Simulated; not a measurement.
Consider the ligand exchange at the Si–N bond: `BN([SiH2][SiH3])[Si](C)(C)C` + `CCO` → `CCO[Si](C)(C)C` + `BN[SiH2][SiH3]`.

Gas-phase electronic energies from the program, PBE0-D4/def2-TZVP geometries. CCSD(T)/CBS is the MP2 limit (def2-TZVPP, def2-QZVPP) plus CCSD(T) − MP2 in def2-TZVPP, frozen cores. Functionals use def2-TZVPP. Each species was taken in one conformer, which may not be the lowest.

```json
{"species": "`BN([SiH2][SiH3])[Si](C)(C)C`", "RPA@PBE/def2-TZVPP energy (Eh)": "-1071.15228"}
{"species": "`CCO`", "RPA@PBE/def2-TZVPP energy (Eh)": "-155.10197"}
{"species": "`CCO[Si](C)(C)C`", "RPA@PBE/def2-TZVPP energy (Eh)": "-563.51226"}
{"species": "`BN[SiH2][SiH3]`", "RPA@PBE/def2-TZVPP energy (Eh)": "-662.75929"}
```

Task: Work out ΔE.

Result: ΔE = (-563.51226) + (-662.75929) − (-1071.15228) − (-155.10197) = -0.01730 Eh = -45.4 kJ/mol. CCSD(T)/CBS gives -45.3 kJ/mol.

Largest T1 diagnostic among the species: 0.013.

The D4 term adds +17.7 kJ/mol with B3LYP and +10.3 kJ/mol with PBE0; it sums over pairs of atoms, weighted by their polarisabilities, and B3LYP, whose exchange is more repulsive, gets the larger term. Leaving LDA and LC-ωPBE aside and taking each functional with its dispersion term where it has one, the values, not all of them listed here, spread over 20.4 kJ/mol, from B2PLYP to revPBE-D4. LDA lies +9.1 kJ/mol from PBE without D4. In def2-TZVPP, CCSD(T) changes the Hartree–Fock value by +26.9 kJ/mol (the triples alone add +4.2 kJ/mol) and MP2 changes it by +29.2 kJ/mol.

B3LYP here is the variant with VWN-RPA as its local correlation; programs differ in this.

Wall times of runs on species here (9 to 24 atoms): revPBE-D4/def2-TZVPP single point (4 runs), 1.7 to 8 s each on 2 to 4 threads, plus one NVIDIA H100 GPU for 2 of the runs; PBE0-D4/def2-TZVP vibrational analysis (2 runs), 63 s to 2 min each on 2 to 4 threads. They ran on AMD EPYC 7R13 or Arm Neoverse V2 (where recorded). Some hosts and some GPUs were shared with other jobs. The program was a development build.
